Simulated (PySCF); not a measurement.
These 2 structures share the formula C4H4FNSe. Computed with PySCF, PBE0-D3(BJ)/def2-SVP geometry optimisation, gas phase. One conformer each; no zero-point energy, no entropy. No frequencies were run at this level. Point groups hold within 0.08 Å.

**Question.** Order them by energy at this level, lowest first, and give relative energies in kJ/mol.
A. `[se]1cnc(c1F)C`
B. `[N:1]#[C:2][C@:3]1([F:4])[CH2:5][CH2:6][Se:7]1` with C2–C3–C5–C6 -97°, C3–C5–C6–Se7 -17°, C5–C6–Se7–C3 14°, C2–C3–Se7–C6 103°

**Answer.** A (0.0), B (76.5).

As drawn, the lower has an aromatic ring, which the higher lacks; the higher has a four-membered ring and a C≡N group, which the lower lacks.

```json
{"SMILES": "Cc1nc[se]c1F", "E (Eh)": "-2709.81755", "E rel (kJ/mol)": "0.0", "dipole (D)": "0.74", "point group": "Cs", "A, B, C (MHz)": "3202, 1614, 1081"}
{"SMILES": "N#C[C@]1(F)CC[Se]1", "E (Eh)": "-2709.78843", "E rel (kJ/mol)": "76.5", "dipole (D)": "3.94", "point group": "C1", "A, B, C (MHz)": "2667, 1417, 1365"}
```

**Question.** How do the relative energies change in single points at PBE0/def2-SVPD (no added dispersion term) on the same geometries?

**Answer.** 
```json
{"SMILES": "Cc1nc[se]c1F", "PBE0-D3(BJ)/def2-SVP (kJ/mol)": "0.0", "PBE0/def2-SVPD (kJ/mol)": "0.0", "shift": "0.0"}
{"SMILES": "N#C[C@]1(F)CC[Se]1", "PBE0-D3(BJ)/def2-SVP (kJ/mol)": "76.5", "PBE0/def2-SVPD (kJ/mol)": "74.1", "shift": "-2.4"}
```

Each column counts from its own lowest isomer. The order is unchanged; the largest shift is 2.4 kJ/mol.

Wall time of the runs with 11 atoms in the input: TDDFT PBE0/def2-SVPD (2 runs), 40 to 47 s each; PBE0-D3(BJ)/def2-SVP geometry optimisation (2 runs), 98 s to 2 min each. They ran on one thread (processor not recorded). Each time covers all that its run computed.
